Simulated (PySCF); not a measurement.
CH₆O₂SeSi, singlet, at a GFN2-xTB geometry; PySCF with M062X/6-31G, IEF-PCM(2-propanol).

Here is a job for PySCF.
```python
from pyscf import gto, scf, dft, solvent

mol = gto.M(
    atom='''
C     2.290361   -0.007370   -0.374175
Si    0.558702   -0.671504   -0.006738
O    -0.021605   -1.758948   -1.063470
O     0.632502   -1.385841    1.437354
Se   -0.993089    1.051903   -0.000751
H     2.970347   -0.827354   -0.576008
H     2.677377    0.545651    0.474142
H     2.289903    0.654744   -1.234381
H    -0.267465   -1.501753   -1.947900
H    -0.090390   -1.920461    1.758506
H    -0.265904    1.888055    0.899476
''',
    basis='6-31g',
    charge=0,
    spin=0,
    verbose=3,
)

mf = dft.RKS(mol)
mf.xc = 'm062x'
mf = mf.PCM()
mf.with_solvent.method = 'IEF-PCM'
mf.with_solvent.eps = 19.264
mf.kernel()
mf.analyze()
```

Q: Predict the main parts of the log of this PySCF run.

A: 
```
WARN: PCM is an experimental feature. It is still in testing.
Features and APIs may be changed in the future.

converged SCF energy = -2882.74901345248
**** MO energy ****
MO #1   energy= -456.186750597572  occ= 2
MO #2   energy= -67.1053821768888  occ= 2
MO #3   energy= -58.8110287316952  occ= 2
MO #4   energy= -52.8721868204391  occ= 2
MO #5   energy= -52.8713465880913  occ= 2
MO #6   energy= -52.8697807652978  occ= 2
MO #7   energy= -19.6511812460574  occ= 2
MO #8   energy= -19.6467792296411  occ= 2
MO #9   energy= -10.5286258282551  occ= 2
MO #10  energy= -8.0796687272358   occ= 2
MO #11  energy= -6.01941864187228  occ= 2
MO #12  energy= -6.01521004780189  occ= 2
MO #13  energy= -6.0079821041612   occ= 2
MO #14  energy= -5.65141393546639  occ= 2
MO #15  energy= -3.96010159970166  occ= 2
MO #16  energy= -3.95932807295591  occ= 2
MO #17  energy= -3.95680898606778  occ= 2
MO #18  energy= -2.26657130333455  occ= 2
MO #19  energy= -2.2649819099931   occ= 2
MO #20  energy= -2.25856799059937  occ= 2
MO #21  energy= -2.25533528157986  occ= 2
MO #22  energy= -2.25456973370026  occ= 2
MO #23  energy= -1.16646658237986  occ= 2
MO #24  energy= -1.13831094397     occ= 2
MO #25  energy= -0.80953309555793  occ= 2
MO #26  energy= -0.782640933616564 occ= 2
MO #27  energy= -0.672677244549945 occ= 2
MO #28  energy= -0.614334006594504 occ= 2
MO #29  energy= -0.519611006987999 occ= 2
MO #30  energy= -0.487585766181394 occ= 2
MO #31  energy= -0.469353962964127 occ= 2
MO #32  energy= -0.465366927761531 occ= 2
MO #33  energy= -0.440481215575348 occ= 2
MO #34  energy= -0.429366920175973 occ= 2
MO #35  energy= -0.422467140203596 occ= 2
MO #36  energy= -0.401576479746253 occ= 2
MO #37  energy= -0.336061634668946 occ= 2
MO #38  energy= -0.301174469609863 occ= 2
MO #39  energy= 0.0595997393334713 occ= 0
MO #40  energy= 0.067735475237344  occ= 0
MO #41  energy= 0.0983741290416535 occ= 0
MO #42  energy= 0.113123059286416  occ= 0
MO #43  energy= 0.140209585252197  occ= 0
MO #44  energy= 0.191580520885053  occ= 0
MO #45  energy= 0.197829049739175  occ= 0
MO #46  energy= 0.206656844007004  occ= 0
 ** Mulliken atomic charges  **
charge of    0C =     -0.58984
charge of    1Si =      1.13456
charge of    2O =     -0.73945
charge of    3O =     -0.73342
charge of    4Se =     -0.30874
charge of    5H =      0.14215
charge of    6H =      0.14422
charge of    7H =      0.13887
charge of    8H =      0.37030
charge of    9H =      0.36507
charge of   10H =      0.07628
Dipole moment(X, Y, Z, Debye):  1.23992,  0.26499, -1.24924
```
